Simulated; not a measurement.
Results of a calculation; reference values are marked as such.
All-electron atom: Ac II in [Rn] 7s2 (the NIST ground configuration). Level of theory: scalar-relativistic Kohn-Sham, SCAN, spin-unpolarised, spherical densities, finite nucleus; meta-GGA in the generalised Kohn-Sham scheme; Fermi nuclear charge, rms radius 5.6697 fm (a radial shooting solver on a logarithmic mesh with Libxc functionals).

Normalised radial functions P(r) = r R(r), r in bohr:

```
   r/bohr * 5s (the largest magnitude, 1.36, reaches the edge; | marks zero)
 0.002419                             |   *
 0.003358                             |    *
 0.004625                             |    *
  0.00642                             |    *
 0.008842                             |    *
  0.01227                             |  *
   0.0169                             *
  0.02346                         *   |
  0.03231                     *       |
  0.04486                     *       |
  0.06177                           * |
  0.08575                             |      *
   0.1181                             |           *
   0.1639                             |  *
   0.2258                *            |
   0.3134               *             |
   0.4316                             |      *
   0.5991                             |                          *
   0.8251                             |                        *
    1.145                             |          *
    1.577                             | *
     2.19                             *
    3.015                             *
    4.186                             *
    5.765                             *
    8.002                             *
    11.02                             *
     15.3                             *
```

5s: eigenvalue -273.62 eV, 4 radial nodes at r = 0.0163, 0.0668, 0.173, 0.395 bohr, <r> = 0.715 bohr, 90 % of the charge inside 1.01 bohr.

The run behind this needed 0.39 s of wall time on one thread (processor not recorded).
